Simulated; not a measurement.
The curium ion Cm47+, configuration [Kr] 4d10 4f3. Calculated with a radial shooting solver on a logarithmic mesh with Libxc functionals: scalar-relativistic Kohn-Sham, r2SCAN, spin-polarised, spherical densities, finite nucleus; open shells are filled with parallel spins first (spin-orbit coupling, left out, can overturn this in heavy ions); meta-GGA in the generalised Kohn-Sham scheme; Fermi nuclear charge, rms radius 5.8153 fm.

Unscreened Slater integrals over Kohn-Sham orbitals (cm^-1). They are taken over the spin-up orbitals.

\begin{tabular}{lr}
integral & value \\ \hline
F0(4f,4f) & 702540 \\
F2(4f,4f) & 377630 \\
F4(4f,4f) & 247920 \\
F6(4f,4f) & 181900 \\
F0(4f,4d) & 666130 \\
F2(4f,4d) & 331830 \\
F4(4f,4d) & 215460 \\
G1(4f,4d) & 334060 \\
G3(4f,4d) & 232830 \\
G5(4f,4d) & 171810 \\
F0(4f,4p) & 667720 \\
F2(4f,4p) & 336900 \\
G2(4f,4p) & 263910 \\
G4(4f,4p) & 194870 \\
F0(4f,4s) & 691040 \\
G3(4f,4s) & 246010 \\
F0(4d,4d) & 646490 \\
F2(4d,4d) & 329320 \\
F4(4d,4d) & 224240 \\
F0(4d,4p) & 647130 \\
F2(4d,4p) & 331220 \\
G1(4d,4p) & 412760 \\
G3(4d,4p) & 264180 \\
F0(4d,4s) & 666200 \\
G2(4d,4s) & 332070 \\
F0(4p,4p) & 649590 \\
F2(4p,4p) & 337740 \\
F0(4p,4s) & 668350 \\
G1(4p,4s) & 446020 \\
F0(4s,4s) & 689820 \\
\end{tabular}

Derived for the open shells (J is the average intra-shell exchange parameter used in DFT+U). 4f: F4/F2 = 0.657, F6/F2 = 0.482, J = (286 F2 + 195 F4 + 250 F6)/6435 = 31360 cm^-1.

Run time: the run behind this needed 0.18 s of wall time on one thread (processor not recorded).
